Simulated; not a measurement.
Se(Cl)(Et) (C2H5ClSe), SMILES CC[Se]Cl.

Coordinates come from a ωB97X-D3(BJ)/def2-SVP optimisation. One conformer was computed; it need not be the lowest.

Two levels are set side by side: PBE/def2-SVPD and PBE0/def2-SVPD. Energy differences of separate SCF runs at the same geometry; the states with an electron removed or added have multiplicity 2 and 2. Differences are taken from unrounded values.

```tsv
quantity	PBE0	PBE	PBE minus PBE0
vertical ionisation energy (eV)	8.76	8.57	-0.19
vertical electron affinity (eV)	0.32	0.35	0.03
vertical singlet–triplet gap (eV)	2.16	2.09	-0.07
```
